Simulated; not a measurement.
Species: Rb4+. Configuration: [Ar] 3d10 4s2 4p3. Calculated with a radial shooting solver on a logarithmic mesh with Libxc functionals: Dirac Kohn-Sham, BLYP, spin-unpolarised, spherical densities, finite nucleus; open shells fill j = l - 1/2 first; Fermi nuclear charge, rms radius 4.2036 fm.

Radial electron density D(r) = 4 pi r^2 rho(r):

```
   r/bohr * D(r) (the largest magnitude, 54.5, reaches the edge; | marks zero)
  0.00229 | *
 0.002982 |   *
 0.003852 |     *
 0.005016 |        *
 0.006479 |            *
 0.008437 |                  *
   0.0109 |                         *
  0.01419 |                                 *
  0.01833 |                                        *
  0.02387 |                                             *
  0.03083 |                                              *
  0.04015 |                                          *
  0.05228 |                                      *
  0.06753 |                                       *
  0.08794 |                                              *
   0.1136 |                                                      *
   0.1479 |                                                    *
   0.1911 |                                         *
   0.2488 |                               *
   0.3214 |                                  *
   0.4185 |                                      *
   0.5406 |                               *
   0.7039 |                *
   0.9093 |       *
    1.184 |     *
    1.542 |   *
    1.991 | *
    2.593 *
     3.35 *
    4.362 *
```

D(r) has 3 maxima, at r = 0.0282, 0.126, 0.412 bohr, and minima at 0.0585, 0.263 bohr, inside which lie 2.08, 11.05 electrons.

The run behind this needed 0.14 s of wall time on one thread (processor not recorded).
